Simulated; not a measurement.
A set of 12 reactions (redistribution), with CCSD(T)/CBS values in kJ/mol:

```
                                                                                                                         reaction      ΔE
                                                               `[F][SnH2][AsH2]` + `[SiH3]CS` → `[F][SnH2][SH]` + `[SiH3]C[AsH2]`   -36.6
                                                                        `[F][SnH2][AsH2]` + `BC#N` → `B[AsH2]` + `N#[C][SnH2][F]`    64.5
                                                                                  `N[BH][SbH2]` + `BC=S` → `BBN` + `S=[CH][SbH2]`    76.9
                                                      `BN[SiH2]C=C` + `O[Si](O)(F)[SiH2]F` → `BN[SiH2]F` + `C=C[SiH2][Si](O)(O)F`   -23.8
                                                                    `COB(N)[SiH3]` + `NC(F)[TeH]` → `COB(N)N` + `FC([SiH3])[TeH]`  -131.5
                               `O[SiH2]/C=C\[SiH](O)F` + `B[Si@@H]1C[C@H]1F` → `O[SiH2]/C=C\[SiH2]O` + `B[SiH]1[C@@H](F)[C@@H]1F`   272.8
                                                                        `[CH3][K]` + `CO[Si](O)(F)F` → `[F][K]` + `CO[Si](C)(O)F`   -92.3
                                               `[NH2][GaH][SiH2]O` + `O[SiH2][SiH2]F` → `O[SiH2][SiH2][SiH2]F` + `[NH2][GaH][OH]`    22.1
                                        `O[SiH2][AlH][F]` + `N[SiH2]O[SiH2][SiH3]` → `[NH2][AlH][SiH2]O` + `F[SiH2]O[SiH2][SiH3]`     6.3
`[CH3][Mg-]1[O]C(C(F)(F)F)=CC(C(F)(F)F)=[O+]1` + `[OH][Sn][OH]` → `[CH3][Mg][OH]` + `[OH][Sn-]1[O]C(C(F)(F)F)=CC(C(F)(F)F)=[O+]1`    66.8
                                        `[BH2][AlH][SiH3]` + `[CH3][Al]([NH2])[SH]` → `[BH2][Al]([CH3])[NH2]` + `[SiH3][AlH][SH]`    -0.8
                                                        `[CH3][W](=[O])([OH])=[S]` + `COBCl` → `[O]=[W]([OH])(=[S])[Cl]` + `CBOC`   -40.4
```

Computed with an electronic-structure code on PBE0-D4/def2-TZVP structures; ΔE is electronic, products minus reactants. CBS: MP2 limit from def2 TZ/QZ plus the TZ coupled-cluster correction, frozen cores. This one scheme is used for every species. Double bonds are as drawn, so ΔE can hold a change between cis and trans. DFT in def2-TZVPP. Elements past krypton have def2 core potentials. For As, Ga, K, Mg, Sb, Sn, Te, W outer-core shells are correlated without core-valence functions, which leaves a few kJ/mol of doubt a bond. Scalar relativity is left out up to krypton. One conformer a species, not always the lowest. Close contacts that the SMILES don't draw, and that count in the energies: S···B 2.17 Å in `BC=S`.

Give the mean, mean absolute and largest difference (level minus CCSD(T)/CBS, kJ/mol) for: r2SCAN-D4, PBE0-D4, ωB97X-V, PBE, r2SCAN, PBE0, HF/def2-TZVPP, SCS-MP2/def2-TZVPP, CCSD(T)/def2-TZVPP, HF/def2-QZVPP, MP2/def2-QZVPP, SCS-MP2/def2-QZVPP, HF/CBS(def2), CCSD/CBS(def2). (Estimate.)

The calculation gave: 
```
             level  mean  mean absolute  largest
         r2SCAN-D4   1.5            5.0     12.3
           PBE0-D4   1.9            5.9     16.6
           ωB97X-V  -1.1            3.8    -13.8
               PBE   2.9            8.6     26.5
            r2SCAN   1.8            5.0     12.2
              PBE0   2.6            6.0     16.8
     HF/def2-TZVPP   0.3            8.4    -27.8
SCS-MP2/def2-TZVPP  -1.4            3.6     10.4
CCSD(T)/def2-TZVPP   0.1            4.2     15.2
     HF/def2-QZVPP   0.1            8.5    -29.0
    MP2/def2-QZVPP  -0.9            3.8    -11.7
SCS-MP2/def2-QZVPP  -1.5            2.9     -8.5
      HF/CBS(def2)   0.0            8.5    -29.2
    CCSD/CBS(def2)   0.1            2.0     -6.2
```

The largest T1 diagnostic in the set is 0.023, for `[CH3][W](=[O])([OH])=[S]` (customary mark 0.02).

CCSD(T)/CBS is a level of theory with its own doubt, and the functionals carry their triple-zeta basis error, so these figures describe this set and don't rank the functionals.

Wall-clock times of runs on species here (2 to 19 atoms): PBE0-D4/def2-TZVPP single point (47 runs), 0.4 to 51 s each on 2 to 11 threads, plus one NVIDIA H100 GPU for 7 of the runs; r2SCAN-D4/def2-TZVPP single point (47 runs), 0.85 to 30 s each on 2 to 11 threads, plus one NVIDIA H100 GPU for 7 of the runs; MP2/def2-QZVPP single point (39 runs), 3.4 to 45 s each on 2 to 11 threads, plus one NVIDIA H100 GPU for 7 of the runs; CCSD(T)/def2-QZVPP single point (8 runs), 2.8 s to 3.9 min each on 2 threads, plus one NVIDIA H100 GPU for 4 of the runs; CCSD(T)/def2-TZVPP single point (47 runs), 0.45 s to 6.1 min each on 2 to 11 threads, plus one NVIDIA H100 GPU for 11 of the runs; PBE0-D4/def2-TZVP vibrational analysis (33 runs), 3.5 s to 5 min each on 2 to 4 threads. They ran on various AMD EPYC, Arm Neoverse and Intel Xeon processors (where recorded). Some hosts and some GPUs were shared, and the program was a development build.
